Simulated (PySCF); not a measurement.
These 4 structures share the formula C7H8O2. Computed with PBE0-D3(BJ)/def2-SVP geometry optimisation, gas phase (PySCF 2.14.0). One conformer each; no zero-point energy, no entropy. No frequencies were run at this level. Point groups hold within 0.08 Å.

Question: Order them by energy at this level, lowest first, and give relative energies in kcal/mol.
A. `[CH3:1][O:2][C:3](=[O:4])[CH:5]1[CH:6]=[CH:7][CH:8]=[CH:9]1` with C1–O2–C3–O4 -1°, O2–C3–C5–C6 -54°
B. `[OH:1][CH2:2][c:3]1[cH:4][cH:5][c:6]([OH:7])[cH:8][cH:9]1` with H–O1–C2–C3 -172°, O1–C2–C3–C4 19°, C5–C6–O7–H 0°
C. `[CH2:1]=[CH:2][C:3]1=[CH:4][C@@H:5]1[O:6][C:7]([CH3:8])=[O:9]` with C1–C2–C3–C4 179°, C4–C5–O6–C7 -150°, C5–O6–C7–C8 -177°
D. `[CH:1]#[C:2][C@H:3]1[CH2:4][CH2:5][C:6](=[O:7])[O:8][CH2:9]1` with C2–C3–C4–C5 -179°, C3–C4–C5–C6 -44°, C4–C5–C6–O7 -163°, C5–C6–O8–C9 -15°

Answer: B (0.0), A (16.1), D (35.9), C (53.0).

As drawn, the lowest has an aromatic ring and an O–H bond, which the highest lacks; the highest has a three-membered ring, a C=O bond and a C(=O)–O unit, which the lowest lacks.

```csv
SMILES,E (Eh),E rel (kcal/mol),dipole (D),point group,"A, B, C (MHz)"
OCc1ccc(O)cc1,-421.22575,0.0,1.43,C1,"4747, 960.7, 806.1"
COC(=O)C1C=CC=C1,-421.20009,16.1,1.76,C1,"4116, 1092, 921.7"
C#C[C@H]1CCC(=O)OC1,-421.16847,35.9,4.09,C1,"4646, 998.7, 851.4"
C=CC1=C[C@@H]1OC(C)=O,-421.14135,53.0,1.54,C1,"2679, 1228, 926.9"
```

Cost: 4 timed runs behind this (PBE0-D3(BJ)/def2-SVP geometry optimisation; inputs of 17 atoms) needed 51 s to 5.5 min of wall time each, on one thread of AMD EPYC 7R43 or Intel Xeon Platinum 8488C (where recorded). Some hosts were shared, so the times are rough.
